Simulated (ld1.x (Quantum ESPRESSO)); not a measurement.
# Logarithmic derivatives: iron (Fe), RRKJ

ld1.x (Quantum ESPRESSO) 7.5 input, shortened:

```
&input
   title='Fe', zed=26., rel=1, dft='PZ', iswitch=3,
   config='[Ar] 3d6.5 4s1.5 4p0'
 /
 &inputp
   pseudotype=2, tm=.false., rho0=0.001, lloc=-1, rcloc=1.50,
   nlcc=.false.
 /
3
4S  1  0   1.50   0.00  2.65  2.65  0.0
4P  2  1   0.00   0.00  3.00  3.00  0.0
3D  3  2   6.50   0.00  1.90  1.90  0.0
 &test
   configts(1)='3d6.5 4s1.5 4p0'
 /
```

The phase is arctan(r·u′/u) with u = r·R(r), unwrapped; energies in Ry, scanned from -2 to 5 Ry. A pole is an energy at which the radial function vanishes at the test radius. The pseudo phase is shifted by a multiple of π to meet the all-electron one at the reference energy, and phase errors are pseudo minus all-electron; the curves can meet again beyond the range given. Levels narrower than the energy grid can be missing from the lists of poles. Where the grid stepped over a known ghost or core level, its pole and its step of π were put in at the level’s energy.

**Question.** For each channel, where are the poles, and over which energies does the pseudopotential scatter like the atom?

**Answer.**

```csv
channel,radius (bohr),reference energy (Ry),"poles, all-electron","poles, pseudo",unbroken range about the reference energy with phases within 0.05 rad,phase error 1 Ry above the reference energy (rad)
s,3.23,-0.36,0.44,"-1.38, 0.44",above -1.3,+0.003
p,3.23,-0.09,1.18,"1.10, 3.07",below 1.6,-0.013
d,3.23,-0.42,"-0.37, 2.55","-0.37, 2.77",below 0.7,+0.033
```

Note: ghost state, extra bound levels that the all-electron valence spectrum of the same l lacks: s at -18.8 eV. A true bound ghost makes a file unfit for plane-wave use.

Phases in the s channel:

```tsv
E (Ry)	all-electron	pseudo
-2.00	1.306	4.446
-1.76	1.278	4.417
-1.52	1.239	4.371
-1.28	1.180	1.195
-1.04	1.077	1.083
-0.80	0.858	0.862
-0.56	0.223	0.226
-0.32	-0.850	-0.850
-0.08	-1.295	-1.294
0.16	-1.467	-1.466
0.40	-1.560	-1.558
0.64	-1.624	-1.621
0.88	-1.676	-1.673
1.12	-1.725	-1.721
1.36	-1.779	-1.774
1.60	-1.847	-1.840
1.84	-1.946	-1.935
2.08	-2.113	-2.095
2.32	-2.458	-2.426
2.56	-3.185	-3.144
2.80	-3.902	-3.890
3.04	-4.237	-4.239
3.28	-4.398	-4.403
3.52	-4.489	-4.495
3.76	-4.548	-4.555
4.00	-4.590	-4.597
4.24	-4.622	-4.630
4.48	-4.648	-4.656
4.72	-4.669	-4.678
4.96	-4.688	-4.698
```

Time and hardware: the run behind this took 2.6 s on one thread (processor not recorded).
